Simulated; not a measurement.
Born–Oppenheimer molecular dynamics of BrCl$_{2}$H$_{3}$Si (7 atoms, charge 0, multiplicity 1). It starts at the highest image of a converged band, a first-order saddle point between two minima.

Theory: RKS LDA/def2-SVP.

```yaml
ensemble: NVE (velocity Verlet)
time_step: 0.5 fs
steps_asked: 200
starting_velocities_drawn_for: 100 K
seed: 3561
```

First frame:

```xyz
7
Properties=species:S:1:pos:R:3
Si -0.019 -0.464 0.008
H -0.643 0.967 0.653
Cl -1.120 -0.645 -1.693
Cl -1.115 -1.297 1.570
H 1.195 -1.324 0.072
H 0.102 1.376 0.186
Br 1.600 1.387 -0.796
```

**Question.** What does the run give?

**Answer.** All steps were run.

| Property | Result |
| --- | --- |
| steps done | 200 |
| time covered | 100 fs |
| mean temperature over the second half | 1266 K |
| spread of the potential energy over the second half | 13.9 meV per atom |
| mean potential energy of the second half above the start | -107.7 meV per atom |

The conserved energy stayed within 0.07 meV per atom of its start (net change 0.024 meV per atom), so the integration is sound. The kinetic energy rose, since the run started high on the potential surface and went downhill. It ends in pieces (BrH + Cl2H2Si), so much of that is their flight and rotation, not heat. A run of 0.1 ps of so small a system gives no equilibrium averages. The orbitals stay closed-shell, which can raise the energy where a bond breaks towards radicals; this wasn't checked here.

**Question.** What happens to the structure?

**Answer.** Between its relaxed ends the band would form Si1–Br7, H2–H6 and break Si1–H2, H6–Br7. These pairs go: Si1–Br7 2.59 → 3.70 Å, H2–H6 0.97 → 4.05 Å, Si1–H2 1.69 → 1.54 Å, H6–Br7 1.79 → 1.39 Å. In the last frame they stand as before the step (other bonds may differ from the relaxed reactants and products). It ends as BrH + Cl2H2Si. Pairs count as bonded within 1.25 times the sum of covalent radii (0.12 Å more for H–H). Another seed would give other details.

**Question.** How do temperature and energy run in time?

**Answer.** 
| time (fs) | T (K) | potential energy less start (eV) | conserved less start (meV/atom) |
| --- | --- | --- | --- |
| 0 | 100 | 0.000 | 0.00 |
| 3 | 78 | 0.015 | 0.01 |
| 6 | 48 | 0.034 | 0.01 |
| 9 | 38 | 0.040 | 0.01 |
| 12 | 47 | 0.035 | 0.01 |
| 15 | 74 | 0.017 | 0.01 |
| 18 | 89 | 0.007 | 0.01 |
| 21 | 107 | -0.005 | 0.02 |
| 24 | 173 | -0.047 | 0.01 |
| 27 | 258 | -0.102 | -0.01 |
| 30 | 261 | -0.104 | 0.01 |
| 33 | 312 | -0.137 | 0.02 |
| 36 | 439 | -0.219 | -0.03 |
| 39 | 436 | -0.217 | 0.02 |
| 42 | 531 | -0.278 | 0.02 |
| 45 | 688 | -0.380 | -0.05 |
| 48 | 723 | -0.402 | 0.04 |
| 51 | 904 | -0.520 | -0.04 |
| 54 | 972 | -0.564 | 0.01 |
| 57 | 1069 | -0.626 | -0.01 |
| 60 | 1168 | -0.690 | -0.01 |
| 63 | 1218 | -0.723 | -0.03 |
| 66 | 1227 | -0.729 | 0.00 |
| 69 | 1285 | -0.766 | -0.02 |
| 72 | 1277 | -0.761 | 0.01 |
| 75 | 1343 | -0.804 | -0.02 |
| 78 | 1348 | -0.807 | -0.02 |
| 81 | 1334 | -0.798 | 0.02 |
| 84 | 1425 | -0.857 | -0.06 |
| 87 | 1344 | -0.804 | 0.05 |
| 90 | 1428 | -0.858 | -0.05 |
| 93 | 1360 | -0.814 | 0.02 |
| 96 | 1393 | -0.836 | -0.02 |
| 99 | 1407 | -0.844 | -0.01 |

The run took 2.4 min on 2 threads of Intel(R) Xeon(R) Platinum 8488C (Sapphire Rapids), with other jobs on the host, peak memory 0.16 GiB.
